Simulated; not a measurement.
Results of a calculation; reference values are marked as such.
Bh III, configuration [Rn] 5f13 6d4 7s1 7p1 (not the ground configuration). Code: a radial shooting solver on a logarithmic mesh with Libxc functionals. Model: Dirac Kohn-Sham, PBE, spin-unpolarised, spherical densities, finite nucleus; open shells are shared between the two j in proportion to 2j + 1; Fermi nuclear charge, rms radius 5.97 fm (estimated from 0.836 A^(1/3) + 0.57 fm).

Spin-orbit splittings of the eigenvalues, e(l+1/2) - e(l-1/2), with zeta = 2 splitting/(2l+1) and mean radii in bohr:

\begin{tabular}{lrrrrr}
shell & occ. & splitting (eV) & zeta (eV) & <r> j=l-1/2 & <r> j=l+1/2 \\ \hline
2p & 6 & 8390 & 5594 & 0.03454 & 0.04705 \\
3p & 6 & 2007 & 1338 & 0.1074 & 0.1297 \\
3d & 10 & 362.3 & 144.9 & 0.1108 & 0.1171 \\
4p & 6 & 561.1 & 374.1 & 0.2446 & 0.2859 \\
4d & 10 & 94.89 & 37.95 & 0.2780 & 0.2893 \\
4f & 14 & 27.36 & 7.816 & 0.2695 & 0.2748 \\
5p & 6 & 154.5 & 103.0 & 0.5076 & 0.5910 \\
5d & 10 & 22.49 & 8.995 & 0.6327 & 0.6590 \\
5f & 13 & 4.226 & 1.207 & 0.8064 & 0.8264 \\
6p & 6 & 29.27 & 19.51 & 1.128 & 1.361 \\
6d & 4 & 2.354 & 0.9417 & 1.796 & 1.901 \\
7p & 1 & 3.830 & 2.553 & 2.886 & 3.452 \\
\end{tabular}

The calculation behind this took 0.31 s of wall time on one thread (processor not recorded).
